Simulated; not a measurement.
Excited configurations of neutral uranium: one electron is placed in a higher orbital outside [Rn] 5f3 7s2. The ground configuration is [Rn] 5f3 6d1 7s2. Method: scalar-relativistic Kohn-Sham, PBE, spin-unpolarised, spherical densities, point nucleus; computed with a radial shooting solver on a logarithmic mesh with Libxc functionals. Excitation = E - E(ground); binding = E(ion) - E, where the ion is the core of charge +1; n* = 1/sqrt(2 binding) in atomic units, and the quantum defect is n - n*.

outer orbital  excitation (eV)  binding (eV)     n*  quantum defect  eigenvalue (eV)  <r> (bohr)
6f                       4.460         0.937  3.810           2.190           -0.423       16.52
7p                       1.594         3.804  1.891           5.109           -1.958       5.538
7d                       3.884         1.514  2.998           4.002           -0.722       11.34
7f                       4.732         0.665  4.522           2.478           -0.366       27.66

The Delta-SCF ionisation energy is 5.398 eV (NIST Atomic Spectra Database: 6.194 eV, measured). Self-interaction in the functional shifts the binding energies and quantum defects, so they are the method's values and not measured ones. Spin polarisation and multiplet splitting are left out, so open shells lie too high by an amount that depends on their filling. Spin-orbit splitting is averaged out at the scalar-relativistic level.

Beside tabulated values, note that spin-unpolarised runs miss the spin-polarisation part of the exchange energy of open shells, and scalar-relativistic runs lack spin-orbit coupling.

Time and hardware: 6 timed runs behind this took 0.19 to 0.28 s of wall time each (median 0.21 s), on one thread (processor not recorded).
